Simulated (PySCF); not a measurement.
```xyz
18

O     -1.4001     1.5586     1.5718
S     -1.5889     0.2183     1.0291
O     -1.5258    -0.9338     1.9209
C     -3.0304     0.1467    -0.0006
C     -2.6590    -0.0504    -1.2741
C     -1.2144    -0.1544    -1.4973
C     -0.4705    -0.0350    -0.3764
C      0.9364    -0.0703    -0.1226
C      1.5664     0.0692     1.1023
C      2.9755    -0.0150     1.0046
C      3.4021    -0.2166    -0.2845
S      2.0974    -0.3057    -1.3915
H     -4.0220     0.2577     0.4350
H     -3.3690    -0.1304    -2.0996
H     -0.7928    -0.3147    -2.4913
H      1.0166     0.2259     2.0307
H      3.6533     0.0699     1.8542
H      4.4254    -0.3199    -0.6438
```

Charge 0, multiplicity 1.

Give the Mulliken and meta-Löwdin atomic charges from ωB97X-D3(BJ)/def2-TZVP // PBE0-D3(BJ)/def2-SVP (PySCF 2.14.0).


| atom | Mulliken (e) | meta-Löwdin (e) |
|---|---|---|
| O1 | -0.44 | -0.81 |
| S2 | 0.76 | 1.83 |
| O3 | -0.44 | -0.81 |
| C4 | -0.17 | -0.34 |
| C5 | -0.13 | -0.07 |
| C6 | -0.12 | -0.13 |
| C7 | 0.08 | -0.16 |
| C8 | -0.06 | -0.14 |
| C9 | -0.14 | -0.12 |
| C10 | -0.16 | -0.14 |
| C11 | -0.18 | -0.24 |
| S12 | 0.07 | 0.29 |
| H13 | 0.17 | 0.16 |
| H14 | 0.15 | 0.14 |
| H15 | 0.15 | 0.13 |
| H16 | 0.16 | 0.14 |
| H17 | 0.14 | 0.13 |
| H18 | 0.16 | 0.14 |
